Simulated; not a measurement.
The cluster Ge₃C₄. Charge 0, multiplicity 1. Geometry PBE0-D4/def2-SVP, basis def2-TZVP.

```tsv
atom	x (Å)	y (Å)	z (Å)
Ge1	-0.4851	2.7264	1.2956
Ge2	0.3103	-0.8951	-2.1382
Ge3	-0.1305	1.4262	-0.7354
C4	-0.0311	-0.3651	0.9142
C5	0.1825	-1.4265	0.1358
C6	0.3833	-2.2942	-0.7952
C7	-0.2295	0.8283	1.3232
```

```
run  HOMO (eV)  LUMO (eV)
  A      -5.29      -3.62
  B      -5.10      -3.57
  C      -5.31      -3.80
  D      -5.73      -3.01
```

Another isomer (singlet) lies 0.35 eV lower at PBE0-D4/def2-TZVP; other spin states weren't run for this one.

Q: The runs used LDA (SPW92), PBE, PBE0, r2SCAN. Estimate which is which.

A: A r2SCAN (0 % exact exchange); B PBE (0 % exact exchange); C LDA (SPW92) (0 % exact exchange); D PBE0 (25 % exact exchange). Exact exchange lowers occupied and raises empty levels; among semilocal functionals meta-GGAs tend to open the gap a little, and such runs are hard to tell apart. The gap grows from 1.51 eV (LDA (SPW92)) to 2.72 eV (PBE0). The restricted singlet is unstable towards broken spin symmetry in Hartree–Fock (as tested in another run); at r2SCAN-D4/def2-TZVP, PBE-D4/def2-TZVP, LDA (SPW92)/def2-TZVP, PBE0-D4/def2-TZVP this wasn't settled.

Run times: 4 timed runs behind this (inputs of 7 atoms) needed 2.4 to 12 s of wall time each, on 4 threads of Arm Neoverse V2. Among them: PBE-D4/def2-TZVP single point, 5.5 s; r2SCAN-D4/def2-TZVP single point, 9.5 s; PBE0-D4/def2-TZVP single point, 12 s. This isn't a like-for-like benchmark. The hosts were shared with other jobs. The program was a development build.
